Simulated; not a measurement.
Charge is removed step by step from the 6p3/2 level of Pa, starting from [Hg] 5f2 6p(1/2: 2, 3/2: 4) 6d1 7s2. Calculated with a radial shooting solver on a logarithmic mesh with Libxc functionals: Dirac Kohn-Sham, PBEsol, spin-unpolarised, spherical densities, finite nucleus; open shells fill j = l - 1/2 first; Fermi nuclear charge, rms radius 5.6995 fm.

removed (e)  E - E(0) (eV)  eigenvalue (eV)  E minus straight line (eV)
0                    0.000          -20.165                       0.000
0.125                2.583          -21.161                      -0.466
0.25                 5.292          -22.189                      -0.806
0.375                8.131          -23.245                      -1.015
0.5                 11.104          -24.327                      -1.090
0.625               14.214          -25.431                      -1.029
0.75                17.463          -26.556                      -0.829
0.875               20.853          -27.701                      -0.487
1                   24.389          -28.864                       0.000

Removing the whole electron costs 24.389 eV by Delta-SCF, against 20.165 eV from minus the eigenvalue at the starting occupation. Slater's transition state (half an electron removed) gives 24.327 eV. Integrating minus the eigenvalue over the occupation (Janak's theorem) gives 24.389 eV. The mean slope of the eigenvalue, de/dn, is 8.70 eV per electron.

Cost: 9 timed runs behind this needed 0.19 to 0.21 s of wall time each (median 0.2 s), on one thread (processor not recorded).
